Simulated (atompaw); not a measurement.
## Co (Z = 27) PAW (atompaw): all-electron and pseudo phase curves

```json
{
 "Element": "cobalt",
 "Generator": "atompaw 4.2.0.5",
 "Type": "PAW",
 "Functional": "PBEsol",
 "Relativity": "scalar-relativistic",
 "Frozen core": "[Ne] 3s2",
 "Valence charge": "15",
 "Reference configuration": "3p6 3d7.5 4s1.5 4p0",
 "Partial waves": "4s (bound): rc 2.30 bohr; 4s channel at 0.05 Ry: rc 2.30 bohr; 3p (bound): rc 1.30 bohr; 4p (bound, empty): rc 1.25 bohr; 3d (bound): rc 1.80 bohr; 3d channel at -0.15 Ry: rc 1.80 bohr",
 "Local potential": "vpsmatchnc scheme with l = 3 at 0.5 Ry, radius 2.10 bohr",
 "Core correction": "smooth core density matched at 2.30 bohr",
 "Augmentation charge": "sinc compensation charge, radius 2.30 bohr; PAW radius 2.30 bohr; waves and projectors: custom polynom vanderbiltortho"
}
```

The phase is arctan(r·u′/u) with u = r·R(r), unwrapped; energies in Ry, scanned from -7 to 5 Ry. A pole is an energy at which the radial function vanishes at the test radius. The pseudo phase is shifted by a multiple of π to meet the all-electron one at the reference energy, and phase errors are pseudo minus all-electron; the curves can meet again beyond the range given. Levels narrower than the energy grid can be missing from the lists of poles.

```
channel  radius (bohr)  reference energy (Ry)  poles, all-electron  poles, pseudo  unbroken range about the reference energy with phases within 0.05 rad  phase error 1 Ry above the reference energy (rad)
      s           2.31                  -0.36                 2.41           2.41                                                        the whole range                                             +0.000
      p           2.31                  -0.07          -4.60, 3.58    -4.60, 3.59                                                        the whole range                                             +0.000
      d           2.31                  -0.45                -0.24          -0.24                                                        the whole range                                             +0.000
```

Note: ghost state, extra bound levels that the all-electron valence spectrum of the same l lacks: s at -286.4 eV. A true bound ghost makes a file unfit for plane-wave use.

Phases in the p channel:

```tsv
E (Ry)	all-electron	pseudo
-7.00	1.399	1.399
-6.52	1.391	1.391
-6.04	1.382	1.382
-5.56	1.369	1.370
-5.08	1.347	1.347
-4.60	-1.583	-1.583
-4.12	-1.773	-1.773
-3.64	-1.798	-1.798
-3.16	-1.820	-1.820
-2.68	-1.845	-1.845
-2.20	-1.877	-1.877
-1.72	-1.920	-1.920
-1.24	-1.983	-1.983
-0.76	-2.083	-2.083
-0.28	-2.268	-2.268
0.20	-2.672	-2.672
0.68	-3.464	-3.464
1.16	-4.098	-4.098
1.64	-4.382	-4.382
2.12	-4.524	-4.523
2.60	-4.609	-4.608
3.08	-4.667	-4.666
3.56	-4.711	-4.710
4.04	-4.749	-4.747
4.52	-4.784	-4.781
5.00	-4.818	-4.815
```

The atompaw run behind this took 6.2 s (wall time) on one thread (processor not recorded).
